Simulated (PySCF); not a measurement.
**NMR data sheet: C4H10O2Si**

- Formula: C4H10O2Si
- SMILES: CCCC(=O)O[SiH3]
- Point group of the computed structure: Cs
- Degrees of unsaturation: 1
- Carbon signals: 4
- Proton signals: 4

Atom-mapped SMILES (the numbers label the heavy atoms): `[CH3:1][CH2:2][CH2:3][C:4](=[O:5])[O:6][SiH3:7]`. Hydrogens are named by the atom that carries them.

Non-relativistic Hamiltonian, equivalent nuclei averaged, no solvent, single conformer. NMR shieldings at PBE0/pcSseg-1/GIAO; structure optimised with GFN2-xTB; PySCF 2.14.

Chemical shifts δ = σref − σ; 1H, 13C, 29Si against TMS; 17O vs H2O, all at this level.

```tsv
carbon	δC, type	δH (multiplicity)	HMBC from (2–3 bonds)	span of the C tensor (ppm)
C1	15.7, CH3	1.01 (t)	H(C3), H(C2)	26
C2	22.0, CH2	1.65 (m)	H(C3), H(C1)	16
C3	41.1, CH2	2.34 (t)	H(C2), H(C1)	59
C4	180.0, C	–	H(Si7), H(C3), H(C2)	167
```

Other nuclei:
```json
{"atoms": "H(Si7)", "nucleus": "1H", "environment": "hydrogen on a silicon bonded to O", "δ (ppm)": "4.82", "σ (ppm)": "26.90"}
{"atoms": "Si7", "nucleus": "29Si", "environment": "silicon bonded to O, 3 H", "δ (ppm)": "-41.4", "σ (ppm)": "390.6"}
{"atoms": "O5", "nucleus": "17O", "environment": "carbonyl oxygen", "δ (ppm)": "452.9", "σ (ppm)": "-116.8"}
{"atoms": "O6", "nucleus": "17O", "environment": "oxygen bonded to C, Si", "δ (ppm)": "182.7", "σ (ppm)": "153.4"}
```

1. Carbon types of the structure: 1 × C, 2 × CH2, 1 × CH3, leaving 3 H on heteroatoms.
2. δC 180.0: carbonyl carbon.
3. δC 41.1: sp3 CH2 α to a carbonyl; α to the electron-withdrawing carbonyl group.
4. δC 15.7: methyl carbon; saturated and bonded to C and H only.
5. δH 2.34: hydrogen on an sp3 CH2 α to a carbonyl; α to C=O.
6. δH 1.01: hydrogen on a methyl carbon; far from electronegative atoms and π systems.

Shifts are as computed. Against solution values, carbons near 30 ppm lie about +3 ppm off and those near 130 ppm about +5 ppm (rms about the fit 2.1 ppm; single classes can miss by 10 ppm). Of 1328 compounds with measured shifts, 309 miss one by over three times the rms of a fit or turn the order of signals round; such compounds aren't used in these exercises. Signals without a measured value on file couldn't be tested in this way; 1H shifts scatter by 0.2 ppm about their fit, and single ones miss by 0.5 ppm. Unscaled 17O shifts of doubly bonded oxygen tend to come out too high, by tens of ppm or more. Experimental scales use liquid or dissolved standards, which lie at an offset from isolated H2O (liquid H2O: subtract about 36 ppm). No couplings were computed; multiplicities are counted from neighbouring protons, with m where these are inequivalent, close in shift, in a saturated or five-membered ring or joined by F or P, and br s for small geminal =CH2 splittings.

Timing: the PBE0/pcSseg-1 NMR shielding run behind this (17 atoms in its input) took 24 s of wall time on one thread of Arm Neoverse V2, with a peak memory of 0.79 GiB. The host was shared with other jobs.
